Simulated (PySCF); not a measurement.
Isomers of C4H5F3S, one GFN2-xTB conformer each. Single-point energies are computed at PBE0/pcSseg-1 (PySCF, gas phase, no added dispersion term), electronic only.

Question: Rank them by PBE0/pcSseg-1 energy, lowest first (kcal/mol).
A. `[F:1][C:2]([F:3])([F:4])[C@@H:5]1[CH2:6][CH2:7][S:8]1` with C2–C5–C6–C7 -105°, C5–C6–C7–S8 -11°, C6–C7–S8–C5 9°, C2–C5–S8–C7 107°
B. `[F:1][C:2]([F:3])([F:4])[S:5][CH:6]1[CH2:7][CH2:8]1` with C2–S5–C6–C7 -77°

Answer: A (0.0), B (15.0).

As drawn, the lower has a four-membered ring, which the higher lacks; the higher has a three-membered ring, which the lower lacks. GFN2-xTB itself gives, in the same order: 0.0, 15.4. Both levels put the same isomer lowest.

Question: Which frontier levels, dipoles and rotational constants go with these structures?

Answer: 
```tsv
SMILES	HOMO (eV, PBE0/pcSseg-1)	LUMO (eV)	dipole (D)	A, B, C (MHz)
FC(F)(F)[C@@H]1CCS1	-6.95	-0.28	2.86	2998, 1371, 1188
FC(F)(F)SC1CC1	-7.47	0.14	2.43	3403, 1164, 1066
```

Time and hardware: of two timed runs behind this (PBE0/pcSseg-1 NMR shielding; inputs of 13 atoms), the shorter took 19 s of wall time and the longer 20 s, on one thread of Intel Xeon Platinum 8488C (where recorded). Some hosts were shared with other jobs, which can slow a run.
